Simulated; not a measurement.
Pr35+, configuration [Ar] 3d6.

Calculated with a radial shooting solver on a logarithmic mesh with Libxc functionals: Dirac Kohn-Sham, revPBE, spin-unpolarised, spherical densities, finite nucleus; open shells are shared between the two j in proportion to 2j + 1; Fermi nuclear charge, rms radius 4.8919 fm.

Energy parts (eV):
| part | energy |
|---|---|
| total | -228732.62 |
| kinetic | 247428.15 |
| electron-nucleus | -516761.68 |
| Hartree | 44971.88 |
| exchange-correlation | -4370.98 |

Orbitals (lengths in bohr, moments of r in powers of bohr; <r^-3> diverges for s and p1/2; r(max) is where P^2 peaks; r(90%) holds 90 % of the orbital's charge):
| orbital | occ. | eigenvalue (eV) | <1/r> | r(90%) | r(max) | <r^-3> |
|---|---|---|---|---|---|---|
| 1s1/2 | 2 | -43412.66 | 64.69 | 0.0435 | 0.01541 | - |
| 2s1/2 | 2 | -8313.161 | 15.36 | 0.158 | 0.08721 | - |
| 2p1/2 | 2 | -7956.313 | 15.32 | 0.141 | 0.06636 | - |
| 2p3/2 | 4 | -7469.636 | 13.83 | 0.149 | 0.07166 | 7581 |
| 3s1/2 | 2 | -2868.171 | 5.825 | 0.380 | 0.2428 | - |
| 3p1/2 | 2 | -2723.222 | 5.749 | 0.371 | 0.2289 | - |
| 3p3/2 | 4 | -2615.312 | 5.374 | 0.385 | 0.2394 | 1734 |
| 3d3/2 | 2.4 | -2378.072 | 5.251 | 0.351 | 0.1891 | 293.2 |
| 3d5/2 | 3.6 | -2353.605 | 5.156 | 0.355 | 0.1920 | 266.1 |
| 4s1/2 | 0 | -1417.760 | 2.898 | 0.723 | 0.5097 | - |
| 4p1/2 | 0 | -1357.134 | 2.848 | 0.724 | 0.5051 | - |
| 4p3/2 | 0 | -1320.435 | 2.718 | 0.744 | 0.5211 | 598.3 |
| 4d3/2 | 0 | -1225.459 | 2.632 | 0.735 | 0.4994 | 100.6 |
| 4d5/2 | 0 | -1217.091 | 2.600 | 0.740 | 0.5039 | 90.87 |
| 4f5/2 | 0 | -1119.849 | 2.446 | 0.683 | 0.4099 | 23.65 |
| 4f7/2 | 0 | -1117.382 | 2.435 | 0.685 | 0.4116 | 23.17 |

The highest occupied level is 3d5/2 at -2353.6 eV. Summed over all electrons, <r^2> = 1.060 bohr^2, which gives a Langevin (diamagnetic) susceptibility term of -0.84 x 10^-6 cm^3/mol.

Run time: the run behind this took 0.1 s of wall time on one thread (processor not recorded).
